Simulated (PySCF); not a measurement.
A PySCF script (with the pyscf-properties extension) for the NMR shieldings of SMILES CC1([Si@@H](Br)[SiH2]O)CC1, C4H11BrOSi2, on a GFN2-xTB geometry:

```python
import basis_set_exchange as bse
import numpy as np
from pyscf import gto, dft
from pyscf.prop import nmr

atoms = """
C     1.743819    1.702374    0.083886
C     0.799184    0.522117    0.153468
Si   -0.943387    0.802936   -0.524941
Br   -0.664374    1.738229   -2.556756
Si   -2.261633   -1.056322   -0.816031
O    -2.264404   -1.639298    0.704070
C     0.911520   -0.390447    1.346894
C     1.398441   -0.852696    0.013900
H     2.703554    1.458958    0.536387
H     1.919268    1.994459   -0.951025
H     1.325227    2.560105    0.610071
H    -1.513903    1.934257    0.223591
H    -1.745313   -2.066506   -1.746343
H    -3.629517   -0.745228   -1.240110
H    -2.748875   -2.422865    0.946506
H     1.642993   -0.145981    2.103746
H     0.014262   -0.838827    1.747706
H     0.838476   -1.624417   -0.496352
H     2.464857   -0.921599   -0.146129
"""
names = dict.fromkeys(["C", "Si", "Br", "O", "H"], "pcSseg-1")
basis = {el: gto.basis.parse(bse.get_basis(n, elements=[el], fmt="nwchem")) for el, n in names.items()}
mol = gto.M(atom=atoms, basis=basis, charge=0, verbose=0)
mf = dft.RKS(mol, xc="PBE0")
mf.grids.level = 2
mf.grids.alignment = dft.numint.BLKSIZE   # the property module wants whole blocks of grid points
mf.conv_tol = 1e-9
mf.kernel()

calc = nmr.RKS(mf)   # GIAO
C = mf.mo_coeff
Co = C[:, mf.mo_occ > 0]
resp = mf.gen_response(singlet=True, hermi=2)
def vind(x):   # induced exchange potential for any number of trial vectors
    d = np.einsum("pi,xij,qj->xpq", C, 2 * x.reshape(-1, C.shape[1], Co.shape[1]), Co, optimize=True)
    return np.einsum("xpq,pi,qj->xij", resp(d - d.transpose(0, 2, 1)), C, Co, optimize=True).ravel()
mo1, _ = nmr.rhf.solve_mo1(calc, with_cphf=vind)
sigma = calc.kernel(mo1)
for i, s in enumerate(sigma):   # ppm
    print("%2d %-2s %9.2f" % (i, mol.atom_pure_symbol(i), np.trace(s) / 3))
```

Question: What are the results?

Answer: 
```
 0 C     161.98
 1 C     179.22
 2 Si    354.04
 3 Br   2812.53
 4 Si    377.42
 5 O     338.66
 6 C     175.13
 7 C     173.78
 8 H      31.55
 9 H      29.49
10 H      30.11
11 H      25.92
12 H      26.36
13 H      26.32
14 H      31.47
15 H      31.30
16 H      30.66
17 H      30.90
18 H      31.26
```

These numbers come from an equivalent density-fitted implementation of the same equations, which agrees with the script to about 0.01 ppm for H and up to a few tenths of a ppm for heavy atoms, so last digits may differ.

Relativistic effects, spin–orbit coupling among them, are left out; they matter for Br and for the light atoms bonded to it.

Size and cost of the density-fitted run: 229 basis functions, 100 s wall time on 1 thread of an Arm Neoverse N1, shared host; peak memory 1 GiB.
